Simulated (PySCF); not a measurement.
PySCF input:

```python
from pyscf import gto, scf, dft

mol = gto.M(
    atom='''
    C    -1.84173602    0.19127436    0.26055161
    C    -0.57057875   -0.05573798   -0.20511754
    O    -0.15854349   -0.51511608   -1.28792514
    O     0.44048812    0.29759670    0.77448175
    C     1.75683890    0.05941509    0.35600919
    H    -2.68720820   -0.02857798   -0.37572306
    H    -2.00547624    0.60004509    1.24728526
    H     2.01880587    0.62139861   -0.54858275
    H     2.40702618    0.37679533    1.17848113
    H     1.94415070   -0.99921474    0.13742706
    ''',
    basis='def2-tzvpd',
    charge=-1,
    spin=0,
    verbose=4,
)

mf = dft.RKS(mol, xc='m062x').density_fit(auxbasis='def2-universal-jkfit')
mf.grids.level = 4
mf.conv_tol = 1e-9
mf.max_cycle = 100
mf.max_memory = 1500
mf.kernel()
if not mf.converged:
    mf = mf.newton()
    mf.kernel(mf.make_rdm1())
mf.analyze()
```

Question: What final total energy does it print?

Answer: -267.77894 Eh (M06-2X/def2-TZVPD).

It need not be the lowest isomer of its formula. Whether it binds its extra electron was not tested at this geometry.
